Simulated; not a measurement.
Computed with an electronic-structure code on PBE0-D4/def2-TZVP structures; ΔE is electronic, products minus reactants. CBS: MP2 limit from def2 TZ/QZ plus the TZ coupled-cluster correction, frozen cores. This one scheme is used for every species. DFT in def2-TZVPP. Each species was taken in one conformer, which may not be the lowest.

Consider the hydrogenolysis of the Al–Si bond: `C[O][Al]([NH2])[SiH3]` + H₂ → `C[O][AlH][NH2]` + SiH₄.

(1) Is it downhill or uphill in electronic energy at CCSD(T)/CBS, and by how much? (Estimate.)

(2) What do these levels give: ωB97M-V, PBE0, HF/def2-TZVPP, MP2/def2-TZVPP, SCS-MP2/def2-TZVPP, CCSD(T)/def2-TZVPP? (Estimate.)

Largest T1 diagnostic among the species: 0.013.

Results:

(1) The program gave: Downhill: ΔE = -0.11 eV.

(2) The program gave: ωB97M-V -0.19, PBE0 -0.08, HF/def2-TZVPP -0.45, MP2/def2-TZVPP -0.15, SCS-MP2/def2-TZVPP -0.22, CCSD(T)/def2-TZVPP -0.13 eV.

The D4 term adds +0.09 eV with B3LYP and +0.05 eV with PBE0; it sums over pairs of atoms, weighted by their polarisabilities, and B3LYP, whose exchange is more repulsive, gets the larger term. From PBE to PBE0 (25 % exact exchange), in def2-TZVPP and without D4, ΔE moves by −0.06 eV. In def2-TZVPP, CCSD(T) changes the Hartree–Fock value by +0.31 eV (the triples alone add +0.06 eV) and MP2 changes it by +0.29 eV.

B3LYP here is the variant with VWN-RPA as its local correlation; programs differ in this.

Wall-clock times of runs on species here (2 to 13 atoms): B97M-V/def2-TZVPP single point (3 runs), 0.15 to 17 s each on 2 threads; PBE0-D4/def2-TZVP relaxation (4 runs), 0.15 s to 2 min each on 2 to 4 threads. The processor was Arm Neoverse V1 (where recorded). Some hosts were shared with other jobs. The program was a development build.
